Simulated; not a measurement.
## Reading a saddle point

A first-order saddle point of TiH2ClF3, singlet, PBE0-D4/def2-TZVP, with one imaginary mode of 184i cm⁻¹:

Ti1  (-0.452, 0.392, -0.022)
Cl2  (1.506, -1.235, -0.956)
F3  (-1.565, -0.561, -0.960)
F4  (-1.452, 1.184, 1.159)
F5  (0.383, 1.692, -0.821)
H6  (1.158, -1.023, 0.364)
H7  (0.422, -0.448, 1.235)
(Å)

Basis: def2-TZVPP and def2-QZVPP; cores frozen in the correlated methods. Extrapolation: Hartree–Fock as exp(−7.88 √X), correlation as X^−2.97.

Which contacts change along the imaginary mode, and what lies on either side? (Judge from chemistry; the calculation decides.)

The calculation gives: The step is TiClF₃ ([F][Ti]([F])([F])[Cl]) + H₂ → TiHF₃ ([F][TiH]([F])[F]) + HCl, with the molecules in contact on both sides. Shortening one way: Ti1–H7, Cl2–H6; lengthening the same way: Ti1–Cl2, H6–H7.
```
   pair  one side (Å)  saddle (Å)  other side (Å)
 Ti1–H7          3.34        1.75            1.67
 Cl2–H6          3.64        1.38            1.28
Ti1–Cl2          2.18        2.71            3.19
  H6–H7          0.75        1.28            3.53
```

Which side is lower, and how far does the saddle lie above each? (To be estimated.)

By the calculation: The side with Ti1–Cl2, H6–H7 short is lower by 1.541 eV; the saddle lies 1.806 eV above it and 0.265 eV above the other (CCSD(T) at an estimated basis limit (MP2 extrapolated from triple and quadruple zeta, plus CCSD(T) − MP2 in triple zeta); electronic energies).

No T1 diagnostic of these runs exceeds 0.024.

Labels in which every atom is bracketed show which atoms are joined, not bond orders.

For scale, one of the runs: CCSD(T)/def2-TZVPP, 227 basis functions, launched by `dft run in.yaml --threads 8 --pin off --events-out ev --progress --plain --max-ram 19148MiB`. Time: 96 s of wall clock on 8 CPU threads of a Oxide Virtual Turin-like; the host was shared. Peak host memory: 4.3 GiB.
